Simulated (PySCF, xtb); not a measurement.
C2H6BNO2, SMILES C=COB(N)O.

Geometry optimised at PBE-D3(BJ)/def2-SVP. This is a generated structure with no PubChem entry under its InChIKey; it may be hypothetical. One conformer was computed; it need not be the lowest.

Calculation: IEF-PCM-PBE0/def2-SVP (PySCF).

The values are the electrostatic part of the solvation free energy, E(continuum) − E(gas) at the gas-phase geometry, in a cavity of scaled van der Waals radii (PySCF's table); cavitation and dispersion terms are not included. In vacuum the orbital gap is 7.35 eV. The dipole moment in vacuum is 3.30 D.

```
solvent             ε  ΔG(elec) (kcal/mol)  dipole (D)  gap (eV)
--------------  -----  -------------------  ----------  --------
water           78.36                 -8.9        4.11      7.37
2-propanol      19.26                 -8.3        4.05      7.37
ethylethanoate   5.99                  [?]         [?]       [?]
```

Q: What belongs in the gaps? (An estimate is asked for; the answer gives what the named calculation found.)

A: 
- ethylethanoate, ΔG(elec) (kcal/mol): -6.7
- ethylethanoate, dipole (D): 3.90
- ethylethanoate, gap (eV): 7.37

For comparison, GFN2-xTB/ALPB(water) (xtb, at the GFN2-xTB geometry, all terms of that model) gives -7.5 kcal/mol.
